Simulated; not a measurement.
Species: No LXXV. Configuration: [Ar] 3d10.

Method: non-relativistic Kohn-Sham, LDA (Slater exchange, Perdew-Wang correlation), spin-unpolarised, spherical densities, point nucleus; relativity is left out, which matters for an element this heavy; computed with a radial shooting solver on a logarithmic mesh with Libxc functionals.

Energy parts (eV):
| part | energy |
|---|---|
| total | -749208.72 |
| kinetic | 749124.81 |
| electron-nucleus | -1592727.63 |
| Hartree | 102625.78 |
| exchange-correlation | -8231.69 |

Orbitals (lengths in bohr, moments of r in powers of bohr; <r^-3> diverges for s and p1/2; r(90%) holds 90 % of the orbital's charge):
orbital,occ.,eigenvalue (eV),<r>,<r^2>,<r^-3>,r(90%)
1s,2,-129517.4,0.01482,0.0002932,-,0.0263
2s,2,-27029.36,0.06160,0.004440,-,0.0942
2p,6,-26421.46,0.05186,0.003247,39060,0.0835
3s,2,-10414.57,0.1485,0.02504,-,0.215
3p,6,-10128.07,0.1401,0.02260,9584,0.207
3d,10,-9607.911,0.1205,0.01678,1763,0.184
4s,0,-5473.027,0.2781,0.08688,-,0.391
4p,0,-5343.920,0.2719,0.08367,3592,0.386

The highest occupied level is 3d at -9607.9 eV. For comparison, the ionisation energy in NIST's Atomic Spectra Database is 9680 eV (theoretical). In exact Kohn-Sham theory the highest level is minus the ionisation energy, but local and semilocal functionals leave it too shallow, through self-interaction and a potential that decays too fast; potentials with the right tail come closer. The electron density at the nucleus is 7.628e+05 e/bohr^3. The density falls to 0.001 e/bohr^3 at r = 0.47 bohr.

Run time: the calculation behind this took 0.05 s of wall time on one thread (processor not recorded).
